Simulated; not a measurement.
Initial-state core-level shifts of the protactinium ion Pa+ when its valence configuration changes from [Rn] 5f2 7s2. Calculated with a radial shooting solver on a logarithmic mesh with Libxc functionals: scalar-relativistic Kohn-Sham, r2SCAN, spin-polarised, spherical densities, finite nucleus; open shells are filled with parallel spins first (spin-orbit coupling, left out, can overturn this in heavy ions); meta-GGA in the generalised Kohn-Sham scheme; Fermi nuclear charge, rms radius 5.6995 fm. Shifts are changes of the shell-averaged eigenvalues in eV (positive: less bound); the change of the density at the nucleus, which sets a Mossbauer isomer shift, is in e/bohr^3, on a base of 6.296e+06.

| valence | 2s | 2p | 4p | 4f | density at nucleus |
|---|---|---|---|---|---|
| 5f2 7s1 7p1 | -1.126 | -1.125 | -1.129 | -1.130 | -171.3 |
| 5f3 7s1 | +5.489 | +5.473 | +5.693 | +5.716 | -264.0 |
| 5f1 7s2 7p1 | -7.823 | -7.801 | -8.067 | -8.095 | +159.8 |
| 5f2 6d2 | +2.848 | +2.851 | +2.791 | +2.786 | -360.7 |
| 6d2 7s2 | -9.965 | -9.917 | -10.545 | -10.610 | +242.7 |
| 5f1 6d1 7s2 | -4.819 | -4.797 | -5.097 | -5.127 | +119.4 |
| 5f1.5 7s2 7p0.5 | -3.819 | -3.809 | -3.938 | -3.951 | +75.0 |
| 5f3 6d0.5 7s0.5 | +5.964 | +5.950 | +6.154 | +6.175 | -341.8 |
| 6d4 | -6.179 | -6.130 | -6.812 | -6.880 | -204.8 |

Cost: 10 timed runs behind this needed 0.27 to 0.34 s of wall time each (median 0.32 s), on one thread (processor not recorded).
